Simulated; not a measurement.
## Nudged elastic band run: FH₅NSi₂, charge +1

Input file:

```yaml
crystal:
  periodic: [false, false, false]
  atoms:
    - { symbol: "N", position_ang: [0.330838, 1.432548, -0.362084] }
    - { symbol: Si, position_ang: [-0.125918, -0.199433, -1.480142] }
    - { symbol: F, position_ang: [0.946076, -1.232497, -0.195053] }
    - { symbol: Si, position_ang: [-0.738762, -1.440141, 0.410948] }
    - { symbol: H, position_ang: [0.795116, 1.218911, 0.529812] }
    - { symbol: H, position_ang: [-0.493583, 2.003888, -0.137707] }
    - { symbol: H, position_ang: [0.971614, 2.042923, -0.883824] }
    - { symbol: H, position_ang: [-0.658287, -0.935936, 1.808512] }
    - { symbol: H, position_ang: [-1.027104, -2.890254, 0.309547] }
total_charge: 1
basis:
  gaussian: { orbitals: def2-SVP }
hamiltonian:
  xc: pbe0
neb:
  order_check: false
  images: 9
  f_tol: 0.05
  max_iterations: 60
  final_atoms:
    - { symbol: "N", position_ang: [0.22687566, 1.07898437, -0.29641346] }
    - { symbol: Si, position_ang: [0.05130488, -0.84844135, -0.33435853] }
    - { symbol: F, position_ang: [1.53041437, -1.12057403, -0.92348002] }
    - { symbol: Si, position_ang: [-0.4813109, -1.93764934, 1.76390665] }
    - { symbol: H, position_ang: [0.91402057, 1.41005089, 0.39224804] }
    - { symbol: H, position_ang: [-0.65660446, 1.56366654, -0.09497551] }
    - { symbol: H, position_ang: [0.55416282, 1.41536609, -1.21294386] }
    - { symbol: H, position_ang: [-1.17536469, -0.61375334, 2.12641465] }
    - { symbol: H, position_ang: [-0.96350824, -0.94764083, -1.42038895] }
  initial_path:
    images:
      - { positions_ang: [[0.330838, 1.432548, -0.362084], [-0.125918, -0.199433, -1.480142], [0.946076, -1.232497, -0.195053], [-0.738762, -1.440141, 0.410948], [0.795116, 1.218911, 0.529812], [-0.493583, 2.003888, -0.137707], [0.971614, 2.042923, -0.883824], [-0.658287, -0.935936, 1.808512], [-1.027104, -2.890254, 0.309547]] }
      - { positions_ang: [[0.32853678, 1.42003802, -0.37779477], [-0.10461145, -0.28508076, -1.36057091], [1.06850785, -1.15516768, -0.26022593], [-0.77265296, -1.44684276, 0.54165331], [0.82651094, 1.2696546, 0.49459611], [-0.49787599, 1.98853626, -0.16432625], [0.93693452, 1.98851884, -0.95630486], [-0.74046505, -1.08370973, 1.95212506], [-1.04489464, -2.6959378, 0.13085724]] }
      - { positions_ang: [[0.32623556, 1.40752805, -0.39350554], [-0.08330489, -0.37072852, -1.24099981], [1.1909397, -1.07783835, -0.32539887], [-0.80654393, -1.45354452, 0.67235862], [0.85790588, 1.3203982, 0.45938022], [-0.50216898, 1.97318452, -0.19094549], [0.90225505, 1.93411467, -1.02878571], [-0.8226431, -1.23148347, 2.09573811], [-1.06268529, -2.50162159, -0.04783253]] }
      - { positions_ang: [[0.32393433, 1.39501807, -0.40921631], [-0.06199834, -0.45637627, -1.12142872], [1.31337155, -1.00050903, -0.3905718], [-0.84043489, -1.46024628, 0.80306392], [0.88930082, 1.37114181, 0.42416433], [-0.50646197, 1.95783278, -0.21756474], [0.86757557, 1.87971051, -1.10126657], [-0.90482115, -1.3792572, 2.23935117], [-1.08047593, -2.30730539, -0.22652229]] }
      - { positions_ang: [[0.32163311, 1.38250809, -0.42492708], [-0.04069178, -0.54202403, -1.00185763], [1.43580339, -0.9231797, -0.45574473], [-0.87432585, -1.46694804, 0.93376923], [0.92069576, 1.42188541, 0.38894844], [-0.51075496, 1.94248104, -0.24418399], [0.8328961, 1.82530635, -1.17374742], [-0.9869992, -1.52703094, 2.38296423], [-1.09826658, -2.11298918, -0.40521205]] }
      - { positions_ang: [[0.31933189, 1.36999812, -0.44063785], [-0.01938523, -0.62767179, -0.88228653], [1.55823524, -0.84585038, -0.52091767], [-0.90821681, -1.4736498, 1.06447454], [0.9520907, 1.47262901, 0.35373255], [-0.51504795, 1.9271293, -0.27080324], [0.79821662, 1.77090219, -1.24622828], [-1.06917724, -1.67480467, 2.52657729], [-1.11605722, -1.91867298, -0.58390181]] }
      - { positions_ang: [[0.30084064, 1.31179537, -0.41179297], [-0.00524721, -0.6718257, -0.77270093], [1.55267107, -0.90079511, -0.60143014], [-0.82283563, -1.56644971, 1.20436096], [0.94447667, 1.46011339, 0.36143565], [-0.54335925, 1.85443675, -0.23563769], [0.74940586, 1.69979497, -1.23957139], [-1.09041473, -1.46259441, 2.44654476], [-1.08554742, -1.72446655, -0.75119924]] }
      - { positions_ang: [[0.2823494, 1.25359262, -0.3829481], [0.00889081, -0.71597961, -0.66311533], [1.5471069, -0.95573984, -0.68194261], [-0.73745445, -1.65924962, 1.34424738], [0.93686265, 1.44759776, 0.36913875], [-0.57167055, 1.7817442, -0.20047215], [0.7005951, 1.62868775, -1.23291451], [-1.11165222, -1.25038414, 2.36651223], [-1.05503763, -1.53026012, -0.91849667]] }
      - { positions_ang: [[0.26385815, 1.19538987, -0.35410322], [0.02302883, -0.76013352, -0.55352973], [1.54154272, -1.01068457, -0.76245508], [-0.65207327, -1.75204952, 1.4841338], [0.92924862, 1.43508214, 0.37684185], [-0.59998186, 1.70905164, -0.1653066], [0.65178434, 1.55758053, -1.22625762], [-1.13288971, -1.03817387, 2.2864797], [-1.02452783, -1.33605369, -1.0857941]] }
      - { positions_ang: [[0.2453669, 1.13718712, -0.32525834], [0.03716686, -0.80428743, -0.44394413], [1.53597855, -1.0656293, -0.84296755], [-0.56669208, -1.84484943, 1.62402023], [0.9216346, 1.42256651, 0.38454494], [-0.62829316, 1.63635909, -0.13014105], [0.60297358, 1.48647331, -1.21960074], [-1.1541272, -0.82596361, 2.20644718], [-0.99401804, -1.14184726, -1.25309152]] }
      - { positions_ang: [[0.22687566, 1.07898437, -0.29641346], [0.05130488, -0.84844135, -0.33435853], [1.53041437, -1.12057403, -0.92348002], [-0.4813109, -1.93764934, 1.76390665], [0.91402057, 1.41005089, 0.39224804], [-0.65660446, 1.56366654, -0.09497551], [0.55416282, 1.41536609, -1.21294386], [-1.17536469, -0.61375334, 2.12641465], [-0.96350824, -0.94764083, -1.42038895]] }
```

Launched with:

```bash
$ dft run input.yaml --threads 2 --pin off --max-ram 3072MiB --backend cpu --events-out ev --progress --plain --runs-dir out
```

Output, in part (warnings, iteration lines):

```
NEB end point (image 0): max|allowed force component| = 1.163e-2 eV/Å (the criterion of neb.relax_end_points is 1.000e-2)
NEB end point (image 10): max|allowed force component| = 1.026e-2 eV/Å (the criterion of neb.relax_end_points is 1.000e-2)
NEB iter   1: max|band force component| = 1.132e1 eV/Å  barrier→ = 4.6037 eV  barrier← = 4.6407 eV  Δτ_max = 0.1996 Å  (308 SCF iters)
NEB iter   2: max|band force component| = 4.347e0 eV/Å  barrier→ = 2.6118 eV  barrier← = 2.6488 eV  Δτ_max = 0.2000 Å  (290 SCF iters)
NEB iter   3: max|band force component| = 1.531e0 eV/Å  barrier→ = 2.0894 eV  barrier← = 2.1264 eV  Δτ_max = 0.1956 Å  (266 SCF iters)
NEB iter   4: max|band force component| = 7.798e-1 eV/Å  barrier→ = 1.5741 eV  barrier← = 1.6111 eV  Δτ_max = 0.2000 Å  (261 SCF iters)
NEB iter   5: max|band force component| = 8.657e-1 eV/Å  barrier→ = 1.1013 eV  barrier← = 1.1383 eV  Δτ_max = 0.1002 Å  (260 SCF iters)
NEB iter   6: max|band force component| = 9.018e-1 eV/Å  barrier→ = 0.8585 eV  barrier← = 0.8955 eV  Δτ_max = 0.0501 Å  (259 SCF iters)
NEB iter   7: max|band force component| = 7.685e-1 eV/Å  barrier→ = 0.7561 eV  barrier← = 0.7931 eV  Δτ_max = 0.0501 Å  (240 SCF iters)
NEB iter   8: max|band force component| = 5.631e-1 eV/Å  barrier→ = 0.6856 eV  barrier← = 0.7226 eV  Δτ_max = 0.1008 Å  (242 SCF iters)
NEB iter   9: max|band force component| = 5.379e-1 eV/Å  barrier→ = 0.6431 eV  barrier← = 0.6801 eV  Δτ_max = 0.1009 Å  (257 SCF iters)
NEB iter  10: max|band force component| = 4.796e-1 eV/Å  barrier→ = 0.6545 eV  barrier← = 0.6915 eV  CI = image 2  Δτ_max = 0.1015 Å  (257 SCF iters)
NEB iter  11: max|band force component| = 2.693e-1 eV/Å  barrier→ = 0.6738 eV  barrier← = 0.7109 eV  CI = image 2  Δτ_max = 0.1009 Å  (251 SCF iters)
NEB iter  12: max|band force component| = 2.768e-1 eV/Å  barrier→ = 0.6779 eV  barrier← = 0.7150 eV  CI = image 2  Δτ_max = 0.0501 Å  (244 SCF iters)
NEB iter  13: max|band force component| = 1.936e-1 eV/Å  barrier→ = 0.6735 eV  barrier← = 0.7105 eV  CI = image 2  Δτ_max = 0.0505 Å  (238 SCF iters)
NEB iter  14: max|band force component| = 2.133e-1 eV/Å  barrier→ = 0.6714 eV  barrier← = 0.7084 eV  CI = image 2  Δτ_max = 0.0501 Å  (236 SCF iters)
NEB iter  15: max|band force component| = 2.089e-1 eV/Å  barrier→ = 0.6706 eV  barrier← = 0.7076 eV  CI = image 2  Δτ_max = 0.1003 Å  (239 SCF iters)
NEB iter  16: max|band force component| = 2.134e-1 eV/Å  barrier→ = 0.6703 eV  barrier← = 0.7073 eV  CI = image 2  Δτ_max = 0.1001 Å  (233 SCF iters)
NEB iter  17: max|band force component| = 1.933e-1 eV/Å  barrier→ = 0.6701 eV  barrier← = 0.7072 eV  CI = image 2  Δτ_max = 0.1005 Å  (229 SCF iters)
NEB iter  18: max|band force component| = 2.787e-1 eV/Å  barrier→ = 0.6701 eV  barrier← = 0.7071 eV  CI = image 2  Δτ_max = 0.1008 Å  (234 SCF iters)
NEB iter  19: max|band force component| = 2.603e-1 eV/Å  barrier→ = 0.6701 eV  barrier← = 0.7071 eV  CI = image 2  Δτ_max = 0.1004 Å  (244 SCF iters)
NEB iter  20: max|band force component| = 2.948e-1 eV/Å  barrier→ = 0.6702 eV  barrier← = 0.7073 eV  CI = image 2  Δτ_max = 0.0502 Å  (236 SCF iters)
NEB iter  21: max|band force component| = 1.802e-1 eV/Å  barrier→ = 0.6701 eV  barrier← = 0.7071 eV  CI = image 2  Δτ_max = 0.0501 Å  (221 SCF iters)
NEB iter  22: max|band force component| = 1.650e-1 eV/Å  barrier→ = 0.6701 eV  barrier← = 0.7071 eV  CI = image 2  Δτ_max = 0.0501 Å  (215 SCF iters)
NEB iter  23: max|band force component| = 1.752e-1 eV/Å  barrier→ = 0.6701 eV  barrier← = 0.7071 eV  CI = image 2  Δτ_max = 0.1007 Å  (219 SCF iters)
NEB iter  24: max|band force component| = 1.296e-1 eV/Å  barrier→ = 0.6701 eV  barrier← = 0.7071 eV  CI = image 2  Δτ_max = 0.1007 Å  (218 SCF iters)
NEB iter  25: max|band force component| = 1.859e-1 eV/Å  barrier→ = 0.6701 eV  barrier← = 0.7071 eV  CI = image 2  Δτ_max = 0.0501 Å  (218 SCF iters)
NEB iter  26: max|band force component| = 1.671e-1 eV/Å  barrier→ = 0.6701 eV  barrier← = 0.7071 eV  CI = image 2  Δτ_max = 0.0501 Å  (211 SCF iters)
NEB iter  27: max|band force component| = 1.571e-1 eV/Å  barrier→ = 0.6701 eV  barrier← = 0.7071 eV  CI = image 2  Δτ_max = 0.0501 Å  (213 SCF iters)
NEB iter  28: max|band force component| = 1.901e-1 eV/Å  barrier→ = 0.6701 eV  barrier← = 0.7071 eV  CI = image 2  Δτ_max = 0.0501 Å  (211 SCF iters)
NEB iter  29: max|band force component| = 2.172e-1 eV/Å  barrier→ = 0.6701 eV  barrier← = 0.7071 eV  CI = image 2  Δτ_max = 0.1009 Å  (211 SCF iters)
NEB iter  30: max|band force component| = 3.211e-1 eV/Å  barrier→ = 0.6701 eV  barrier← = 0.7071 eV  CI = image 2  Δτ_max = 0.1005 Å  (227 SCF iters)
NEB iter  31: max|band force component| = 2.464e-1 eV/Å  barrier→ = 0.6701 eV  barrier← = 0.7071 eV  CI = image 2  Δτ_max = 0.2000 Å  (223 SCF iters)
NEB iter  32: max|band force component| = 2.676e-1 eV/Å  barrier→ = 0.6701 eV  barrier← = 0.7071 eV  CI = image 2  Δτ_max = 0.1005 Å  (227 SCF iters)
NEB iter  33: max|band force component| = 2.712e-1 eV/Å  barrier→ = 0.6701 eV  barrier← = 0.7071 eV  CI = image 2  Δτ_max = 0.0502 Å  (223 SCF iters)
NEB iter  34: max|band force component| = 2.181e-1 eV/Å  barrier→ = 0.6701 eV  barrier← = 0.7071 eV  CI = image 2  Δτ_max = 0.0501 Å  (213 SCF iters)
NEB iter  35: max|band force component| = 2.082e-1 eV/Å  barrier→ = 0.6701 eV  barrier← = 0.7071 eV  CI = image 2  Δτ_max = 0.0501 Å  (211 SCF iters)
NEB iter  36: max|band force component| = 1.592e-1 eV/Å  barrier→ = 0.6701 eV  barrier← = 0.7071 eV  CI = image 2  Δτ_max = 0.0502 Å  (212 SCF iters)
NEB iter  37: max|band force component| = 1.812e-1 eV/Å  barrier→ = 0.6701 eV  barrier← = 0.7071 eV  CI = image 2  Δτ_max = 0.1008 Å  (202 SCF iters)
NEB iter  38: max|band force component| = 2.190e-1 eV/Å  barrier→ = 0.6701 eV  barrier← = 0.7071 eV  CI = image 2  Δτ_max = 0.0500 Å  (210 SCF iters)
NEB iter  39: max|band force component| = 1.361e-1 eV/Å  barrier→ = 0.6701 eV  barrier← = 0.7071 eV  CI = image 2  Δτ_max = 0.0502 Å  (206 SCF iters)
NEB iter  40: max|band force component| = 1.236e-1 eV/Å  barrier→ = 0.6701 eV  barrier← = 0.7071 eV  CI = image 2  Δτ_max = 0.1002 Å  (209 SCF iters)
NEB iter  41: max|band force component| = 1.977e-1 eV/Å  barrier→ = 0.6701 eV  barrier← = 0.7071 eV  CI = image 2  Δτ_max = 0.0501 Å  (213 SCF iters)
NEB iter  42: max|band force component| = 2.040e-1 eV/Å  barrier→ = 0.6701 eV  barrier← = 0.7071 eV  CI = image 2  Δτ_max = 0.0251 Å  (213 SCF iters)
NEB iter  43: max|band force component| = 2.184e-1 eV/Å  barrier→ = 0.6701 eV  barrier← = 0.7071 eV  CI = image 2  Δτ_max = 0.0250 Å  (210 SCF iters)
NEB iter  44: max|band force component| = 2.160e-1 eV/Å  barrier→ = 0.6701 eV  barrier← = 0.7071 eV  CI = image 2  Δτ_max = 0.0250 Å  (208 SCF iters)
NEB iter  45: max|band force component| = 2.366e-1 eV/Å  barrier→ = 0.6701 eV  barrier← = 0.7071 eV  CI = image 2  Δτ_max = 0.0501 Å  (205 SCF iters)
NEB iter  46: max|band force component| = 3.553e-1 eV/Å  barrier→ = 0.6701 eV  barrier← = 0.7071 eV  CI = image 2  Δτ_max = 0.0500 Å  (203 SCF iters)
NEB iter  47: max|band force component| = 3.725e-1 eV/Å  barrier→ = 0.6701 eV  barrier← = 0.7071 eV  CI = image 2  Δτ_max = 0.0998 Å  (196 SCF iters)
NEB iter  48: max|band force component| = 3.508e-1 eV/Å  barrier→ = 0.6701 eV  barrier← = 0.7071 eV  CI = image 2  Δτ_max = 0.1987 Å  (214 SCF iters)
NEB iter  49: max|band force component| = 5.730e-1 eV/Å  barrier→ = 0.6701 eV  barrier← = 0.7071 eV  CI = image 2  Δτ_max = 0.0998 Å  (217 SCF iters)
NEB iter  50: max|band force component| = 3.975e-1 eV/Å  barrier→ = 0.6701 eV  barrier← = 0.7071 eV  CI = image 2  Δτ_max = 0.1003 Å  (202 SCF iters)
NEB iter  51: max|band force component| = 4.445e-1 eV/Å  barrier→ = 0.6701 eV  barrier← = 0.7071 eV  CI = image 2  Δτ_max = 0.0503 Å  (218 SCF iters)
NEB iter  52: max|band force component| = 3.210e-1 eV/Å  barrier→ = 0.6701 eV  barrier← = 0.7071 eV  CI = image 2  Δτ_max = 0.0502 Å  (206 SCF iters)
NEB iter  53: max|band force component| = 1.666e-1 eV/Å  barrier→ = 0.6701 eV  barrier← = 0.7071 eV  CI = image 2  Δτ_max = 0.0501 Å  (206 SCF iters)
NEB iter  54: max|band force component| = 1.057e-1 eV/Å  barrier→ = 0.6701 eV  barrier← = 0.7071 eV  CI = image 2  Δτ_max = 0.0501 Å  (209 SCF iters)
NEB iter  55: max|band force component| = 1.501e-1 eV/Å  barrier→ = 0.6701 eV  barrier← = 0.7071 eV  CI = image 2  Δτ_max = 0.0250 Å  (207 SCF iters)
NEB iter  56: max|band force component| = 1.369e-1 eV/Å  barrier→ = 0.6701 eV  barrier← = 0.7071 eV  CI = image 2  Δτ_max = 0.0250 Å  (206 SCF iters)
NEB iter  57: max|band force component| = 8.817e-2 eV/Å  barrier→ = 0.6701 eV  barrier← = 0.7071 eV  CI = image 2  Δτ_max = 0.0251 Å  (198 SCF iters)
NEB iter  58: max|band force component| = 9.135e-2 eV/Å  barrier→ = 0.6701 eV  barrier← = 0.7071 eV  CI = image 2  Δτ_max = 0.0503 Å  (205 SCF iters)
NEB iter  59: max|band force component| = 1.166e-1 eV/Å  barrier→ = 0.6701 eV  barrier← = 0.7071 eV  CI = image 2  Δτ_max = 0.0503 Å  (199 SCF iters)
NEB iter  60: max|band force component| = 2.020e-1 eV/Å  barrier→ = 0.6701 eV  barrier← = 0.7071 eV  CI = image 2  Δτ_max = 0.0501 Å  (208 SCF iters)
Error: NEB band did not converge after 60 iterations: max|band force component| = 2.02e-1 eV/Å (threshold 5.0e-2); raise `neb.max_iterations` in a new run, which can start from the last band evaluated (`neb.initial_path`, with `crystal.atoms` and `neb.final_atoms` set to its first and last images), …
```

It did not converge within its limit. The band didn't meet its force threshold, so its energies are provisional: the largest band force was still 0.20 eV/Å, and over the last iterations the top stayed at 0.67 eV. Neighbouring images lie up to 1.8 Å apart, so the band is torn or far too coarse. The orbitals stay closed-shell, which can raise the energy where a bond breaks towards radicals; this wasn't checked here.

Final band (atoms are numbered from 1 in the order of the input):

| image | path coordinate (Å) | energy (eV) | F3–Si4 (Å) | Si4–H9 (Å) | Si2–H9 (Å) |
| --- | --- | --- | --- | --- | --- |
| 0 | 0.00 | 0.00 | 1.80 | 1.48 | 3.35 |
| 1 | 0.69 | 0.39 | 2.21 | 1.49 | 3.36 |
| 2 | 1.38 | 0.67 | 2.84 | 1.50 | 3.42 |
| 3 | 3.14 | 0.08 | 3.44 | 1.49 | 3.12 |
| 4 | 4.90 | 0.17 | 3.57 | 1.49 | 3.07 |
| 5 | 6.68 | 0.02 | 3.61 | 1.55 | 2.22 |
| 6 | 8.45 | 0.13 | 3.56 | 1.61 | 1.88 |
| 7 | 10.16 | 0.03 | 3.59 | 1.78 | 1.66 |
| 8 | 11.85 | 0.14 | 3.64 | 2.49 | 1.52 |
| 9 | 13.54 | -0.01 | 3.39 | 3.42 | 1.49 |
| 10 | 15.24 | -0.04 | 3.45 | 3.37 | 1.49 |

Time of the run: 13 min on 2 threads of Arm Neoverse V2 (shared host), peak memory 0.17 GiB.
